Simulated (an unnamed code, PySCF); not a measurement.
Gas-phase reaction R1 → P1, each structure at its B3LYP-D3(BJ)/def2-TZVP stationary point, reached from a drawn start; harmonic modes at that level show minima.
R1, FH7OSiSn (SMILES F.[SiH3][O][SnH3]) (charge 0, multiplicity 1):
```xyz
11

Si    -1.703    -0.359     0.128
O     -0.170     0.094    -0.270
Sn     1.586    -0.051     0.702
H     -2.142     0.325     1.369
H     -2.595     0.011    -0.991
H     -1.768    -1.823     0.359
H      1.182    -0.820     2.172
H      2.557    -1.001    -0.319
H      2.100     1.557     0.892
F      0.712     1.244    -2.377
H      0.240     0.824    -1.664
```
P1, FH7OSiSn (SMILES F[SiH3].[OH][SnH3]) (charge 0, multiplicity 1, Z-matrix in Å and degrees):
```
O
H 1 0.9618
Sn 1 1.9982 2 113.31
H 3 1.6999 1 105.10 2 145.35
H 3 1.7067 4 114.20 1 -118.51
H 3 1.7174 4 112.34 5 -127.50
F 1 2.7726 2 151.41 3 -108.89
Si 7 1.6180 1 76.23 2 -54.64
H 8 1.4712 7 110.32 1 -62.27
H 8 1.4730 9 113.24 7 -123.93
H 8 1.4825 9 109.31 10 -121.57
```

P less R. No zero-point or thermal terms; no spin–orbit coupling. One arrangement of each flexible species, with no search for the lowest. No counterpoise correction.

Frozen-core correlation throughout. In cc and def2 sets filled d and f shells under p-block atoms count as core.

Programs: unnamed code (Gaussian orbitals); PySCF for the D3/D4 terms. All values are computed, each at the level named. Elements past Kr take the def2 small-core potentials, without spin–orbit coupling.

Total energies in hartree:

| structure | PBE/def2-TZVPPD | B3LYP-D3(BJ)/def2-TZVPPD | CCSD(T)/def2-TZVPPD |
|---|---|---|---|
| R1 | -682.852760 | -683.321001 | -681.630169 |
| P1 | -682.852817 | -683.321420 | -681.631075 |

Question: Work out the reaction energy at each level in kcal/mol (1 hartree = 627.50947 kcal/mol), and say how far PBE/def2-TZVPPD lies from CCSD(T)/def2-TZVPPD.

Answer: 
- PBE/def2-TZVPPD: (-682.852817) − (-682.852760) = -0.000057 hartree = -0.04 kcal/mol
- B3LYP-D3(BJ)/def2-TZVPPD: (-683.321420) − (-683.321001) = -0.000419 hartree = -0.26 kcal/mol
- CCSD(T)/def2-TZVPPD: (-681.631075) − (-681.630169) = -0.000906 hartree = -0.57 kcal/mol
PBE/def2-TZVPPD less CCSD(T)/def2-TZVPPD: 0.53 kcal/mol. CCSD(T)/def2-TZVPPD is the level counted from, the highest shown, and no exact or measured value.

The unnamed code is an electronic-structure program.
